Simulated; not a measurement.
Ideal-gas functions of `Cl[SiH]1C[Te]1` at 500 K and 1 bar, from a frequency run at PBE0-D4/def2-TZVP.

Molar mass 206.17 g/mol, point group C1 (symmetry number 1), electronic degeneracy 1, moments of inertia 78.84, 487.016, 524.561 u Å². Harmonic wavenumbers (cm⁻¹, unscaled): 126, 199, 355, 420, 545, 597, 724, 761, 802, 865, 934, 1390, 2274, 3140, 3232.

Use S(trans) = R[1.5 ln M + 2.5 ln T − 1.1517]; rotational temperatures θ = 24.2544 K / I; S(rot) = R[ln(√π/σ · √(T³/θAθBθC)) + 1.5]; for each mode x = 1.438777 ν̃/T, S = R[x/(eˣ − 1) − ln(1 − e⁻ˣ)] and H = RT x/(eˣ − 1); 1 cm⁻¹ = 0.0119627 kJ/mol; R = 8.31446 J/(mol·K).

Problem. By hand: the entropy, in J/(mol·K).

Solution. Translation 186.1. Rotation: θ = 0.3076, 0.0498, 0.0462 K, giving 124.9. Vibration, mode by mode: 16.80, 13.06, 8.49, 7.23, 5.38, 4.77, 3.57, 3.28, 2.99, 2.59, 2.22, 0.77, 0.09, 0.01, 0.01, in all 71.3. Electronic 0.0. Sum 382.3 J/(mol·K).

Problem. By hand: H − E and G − E in kJ/mol, counted from the electronic energy.

Solution. Zero-point energy ½ × 16364 × 0.0119627 = 97.9; thermal vibration 19.9; translation, rotation and pV give 4 RT = 16.6. H − E = 134.4 kJ/mol, and G − E = 134.4 − 500 × 382.3/1000 = -56.8 kJ/mol.

Vibration gives 19 % of the entropy, 16.8 J/(mol·K) of it from the mode under 150 cm⁻¹: soft modes count most, and the harmonic formula is weakest for them. The sum counts one conformer and one mirror image; others add a mixing term.

Wall-clock times of runs on this molecule (7 atoms): PBE0-D4/def2-TZVP relaxation, 43 s; PBE0-D4/def2-TZVP vibrational analysis, 2.5 min. They ran on 2 threads of Arm Neoverse V2. The hosts were shared with other jobs. The program was a development build.
